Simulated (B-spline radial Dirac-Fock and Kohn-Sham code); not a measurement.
# Binding energies of Db⁸⁶⁺

System: Db⁸⁶⁺ in the configuration 1s2 2s2 2p6 3s2 3p6 3d1 (predicted ground configuration); nuclear rms radius 5.9599 fm (A = 268).

Method: Dirac-Fock (average of configuration) total-energy differences with a finite nucleus, the Breit interaction including its frequency dependence, and self-energy and vacuum-polarisation corrections. Computed with a B-spline atomic structure program. Correlation energy is missing from these numbers. Energies are counted from the vacuum level.

All terms are in eV, carry their sign (relaxation lowers the binding energy) and add up to the binding energy; ⟨r⟩ is the mean radius of the orbital in the initial state.

```csv
subshell,−ε (Koopmans),relaxation,Gaunt,retardation,self-energy,vacuum polarisation,binding energy,⟨r⟩ (bohr)
1s,170207.4,-50.12,-855.06,83.27,-601.55,186.29,168970.2,0.011
2s,40066.2,-11.77,-111.52,8.98,-110.74,33.95,39875.1,0.045
2p1/2,39128.4,-16.39,-178.94,11.67,-19.26,6.71,38932.1,0.036
2p3/2,31443.2,-10.53,-99.93,25.10,-11.02,-0.79,31346.0,0.048
3s,15573.3,-1.54,-28.21,3.00,-28.77,8.98,15526.8,0.114
3p1/2,15186.6,-2.08,-44.16,3.27,-6.20,2.07,15139.5,0.106
3p3/2,13131.1,-1.30,-25.73,7.47,-3.90,-0.21,13107.4,0.124
3d,12478.3,-1.69,-14.21,2.95,0.34,-0.23,12465.5,0.110
```

For the deepest level, K (1s), the Breit terms make up -0.457 % of the binding energy, QED -0.246 % and orbital relaxation -0.030 %.

Going to the tabulated ground configuration of the next ion removes an electron from M4,5 (3d), computed at 12465.5 eV. NIST lists 12700 ± 240 eV as the ionisation energy of this species (theoretical), +234.50 eV from the computed value, within the stated uncertainty.
